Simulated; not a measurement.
Consider the silylene formation by 1,1-elimination: `C#C[SiH](F)OC` → `C#CF` + `CO[SiH]`.

Program: an electronic-structure code. Geometries: PBE0-D4/def2-TZVP. ΔE: electronic, gas phase. CBS: MP2 limit from def2 TZ/QZ plus the TZ coupled-cluster correction, frozen cores. This one scheme is used for every species. Functionals use def2-TZVPP. One conformer a species, not always the lowest.

CCSD(T)/CBS gives +525.2 kJ/mol.

Problem. Another level gave +476.6 kJ/mol. Which?
A. ωB97X-V/def2-TZVPP
B. PBE0-D4/def2-TZVPP
C. MP2/def2-TZVPP
D. revPBE-D4/def2-TZVPP

Solution. D. revPBE-D4 476.6, PBE0-D4 503.4, ωB97X-V 512.8, MP2/def2-TZVPP 540.4 kJ/mol.

Largest T1 diagnostic among the species: 0.015.

From PBE to PBE0 (25 % exact exchange), in def2-TZVPP and without D4, ΔE moves by +25.2 kJ/mol. Leaving LDA and LC-ωPBE aside and taking each functional with its dispersion term where it has one, the values, not all of them listed here, spread over 56.3 kJ/mol, from revPBE-D4 to r2SCAN0-D4. LDA lies +21.7 kJ/mol from PBE without D4. At CCSD(T), def2-SVP lies −55.7 kJ/mol from the extrapolated value and def2-TZVPP −11.4 kJ/mol.

CCSD(T)/CBS has its own doubt, a few kJ/mol and more with outer-core shells, so smaller differences from it don't rank the levels.

Wall-clock times of runs on species here (4 to 11 atoms): revPBE-D4/def2-TZVPP single point (3 runs), 1.1 to 2.3 s each; PBE0-D4/def2-TZVP vibrational analysis (3 runs), 20 s to 3.2 min each. They ran on 2 to 4 threads of AMD EPYC 7R13 or Arm Neoverse V1 (where recorded). Some hosts were shared, so the times are rough. The program was a development build.
